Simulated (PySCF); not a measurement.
PySCF 2.14 output of an unrestricted LDA calculation on a single atom or ion in cc-pVDZ-X2C, with the spin-free X2C one-electron Hamiltonian (Gaussian nucleus):

```
SCF conv_tol = 1e-09
number electrons alpha = 46  beta = 43
    P. A. M. Dirac.,  Math. Proc. Cambridge Philos. Soc. 26, 376 (1930)
    F. Bloch.,  Z. Phys. 57, 545 (1929)
    S. H. Vosko, L. Wilk, and M. Nusair.,  Can. J. Phys. 58, 1200 (1980)
cycle= 1 E= -27194.3886875673  delta_E= -0.0168  |g|= 0.0567  |ddm|= 1.08
cycle= 2 E= -27194.3894030622  delta_E= -0.000715  |g|= 0.0185  |ddm|= 0.132
cycle= 3 E= -27194.3895572807  delta_E= -0.000154  |g|= 0.0101  |ddm|= 0.197
cycle= 4 E= -27194.3895856144  delta_E= -2.83e-05  |g|= 0.00193  |ddm|= 0.0658
cycle= 5 E= -27194.3895890318  delta_E= -3.42e-06  |g|= 0.00172  |ddm|= 0.0609
cycle= 6 E= -27194.3895936556  delta_E= -4.62e-06  |g|= 0.000562  |ddm|= 0.0465
cycle= 7 E= -27194.389594494  delta_E= -8.38e-07  |g|= 4.49e-05  |ddm|= 0.0271
cycle= 8 E= -27194.3895944952  delta_E= -1.25e-09  |g|= 1.88e-05  |ddm|= 0.000504
cycle= 9 E= -27194.3895944961  delta_E= -8.22e-10  |g|= 3.02e-06  |ddm|= 0.000858
converged SCF energy = -27194.3895944961  <S^2> = 3.7503425  2S+1 = 4.0001713
```

The run itself started from symmetry-adapted Hartree-Fock orbitals and held the occupation by maximum overlap, on a logarithmic radial grid, so the iterations belong to that start.

Problem. Which element, charge and spin multiplicity is this?

Solution. Pa²⁺ (protactinium, charge +2), multiplicity 4; the state was [Rn] 5f2 7s1, one real determinant (an excited configuration).

⟨L²⟩ = 24.82 against 30 for a pure H term, so this real determinant mixes terms. Spin-orbit coupling, absent here, splits the open shell strongly.

The PySCF run behind this took 4.2 s of wall time on one thread of Arm Neoverse V1. The host was shared, so the time is rough. Work shared with other runs, such as the integrals, isn't counted.
